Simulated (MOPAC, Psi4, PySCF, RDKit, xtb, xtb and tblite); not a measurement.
Relaxed torsion scan: C8H6OS, SMILES c1ccsc1-c1occc1. Scanned: dihedral O3–C4–C5–S9; all other coordinates were relaxed at GFN2-xTB. Points at φ and −φ are mirror images.

Geometry of the scan point at 0° (Å):
```
16

C     -2.8704    -0.0768     0.9169
C     -2.8423     0.5359    -0.2989
O     -1.5876     0.6051    -0.7678
C     -0.7807     0.0298     0.1525
C      0.6282    -0.0336    -0.0958
C      1.6090    -0.5681     0.6983
C      2.8929    -0.4535     0.1323
C      2.8796     0.1625    -1.0787
S      1.2948     0.6198    -1.5607
C     -1.5321    -0.4092     1.2174
H     -3.7325    -0.2680     1.5225
H     -3.6176     0.9509    -0.9117
H      1.4120    -1.0246     1.6506
H      3.7877    -0.8144     0.6070
H      3.7067     0.3791    -1.7247
H     -1.1710    -0.9030     2.0955
```

Levels: GFN2-xTB (xtb and tblite); MMFF94 // GFN2-xTB (RDKit); B3LYP/def2-SVP // GFN2-xTB (Psi4); B3LYP-D3(BJ)/def2-SVP // GFN2-xTB (Psi4); PBE/def2-SVP // GFN2-xTB (Psi4); PBE-D3(BJ)/def2-SVP // GFN2-xTB (Psi4); UFF // GFN2-xTB (RDKit); AM1, restricted, heats of formation // GFN2-xTB (MOPAC); PM6, restricted, heats of formation // GFN2-xTB (MOPAC); GFN1-xTB // GFN2-xTB (xtb); RKS-B3LYP/6-31G* = PySCF 2.14.0 with restricted B3LYP/6-31G*, spherical d, density fitting // GFN2-xTB; RKS-LDA (SVWN5)/6-31G* = restricted LDA (SVWN5)/6-31G*, spherical d, density fitting // GFN2-xTB in PySCF; RKS-M06-2X/6-31G* = PySCF with restricted M06-2X/6-31G*, spherical d, density fitting // GFN2-xTB; RKS-B3LYP/6-311+G** = restricted B3LYP/6-311+G**, spherical d, density fitting // GFN2-xTB run with PySCF.

Least-squares fit of E(φ) = a0 + Σ (a_n cos nφ + b_n sin nφ), n = 1 to 4, to the 18 scan points, in kcal/mol above the lowest point of each profile (levels whose profile four harmonics don't fit are not listed):

| method | a0 | a1 | b1 | a2 | b2 | a3 | b3 | a4 | b4 | rms of fit |
|---|---|---|---|---|---|---|---|---|---|---|
| GFN2-xTB | 2.67 | 0.18 | 0.00 | -2.57 | 0.00 | 0.08 | 0.00 | 0.17 | 0.00 | 0.01 |
| MMFF94 | 2.97 | 0.69 | 0.00 | -2.45 | 0.00 | 0.11 | 0.00 | 0.29 | 0.00 | 0.01 |
| B3LYP/def2-SVP | 1.99 | 0.01 | 0.00 | -2.15 | 0.00 | 0.07 | 0.00 | 0.28 | 0.00 | 0.03 |
| B3LYP-D3(BJ)/def2-SVP | 2.13 | 0.04 | 0.00 | -2.28 | 0.00 | 0.07 | 0.00 | 0.30 | 0.00 | 0.03 |
| PBE/def2-SVP | 2.15 | -0.01 | 0.00 | -2.36 | 0.00 | 0.05 | 0.00 | 0.29 | 0.00 | 0.03 |
| PBE-D3(BJ)/def2-SVP | 2.22 | 0.00 | 0.00 | -2.42 | 0.00 | 0.05 | 0.00 | 0.30 | 0.00 | 0.03 |
| UFF | 3.70 | -0.36 | 0.00 | -4.13 | 0.00 | 0.33 | 0.00 | 0.57 | 0.00 | 0.07 |
| AM1 | 1.45 | 0.49 | 0.00 | -0.94 | 0.00 | 0.06 | 0.00 | 0.04 | 0.00 | 0.03 |
| PM6 | 1.20 | -0.20 | 0.00 | -0.89 | 0.00 | -0.13 | 0.00 | -0.02 | 0.00 | 0.02 |
| GFN1-xTB | 2.79 | 0.04 | 0.00 | -2.81 | 0.00 | 0.10 | 0.00 | 0.16 | 0.00 | 0.01 |
| RKS-B3LYP/6-31G* | 1.78 | -0.07 | 0.00 | -2.03 | 0.00 | 0.08 | 0.00 | 0.28 | 0.00 | 0.02 |
| RKS-LDA (SVWN5)/6-31G* | 2.34 | -0.09 | 0.00 | -2.59 | 0.00 | 0.06 | 0.00 | 0.32 | 0.00 | 0.04 |
| RKS-M06-2X/6-31G* | 1.63 | -0.06 | 0.00 | -1.85 | 0.00 | 0.11 | 0.00 | 0.30 | 0.00 | 0.03 |
| RKS-B3LYP/6-311+G** | 1.51 | -0.02 | 0.00 | -1.67 | 0.00 | 0.10 | 0.00 | 0.26 | 0.00 | 0.02 |
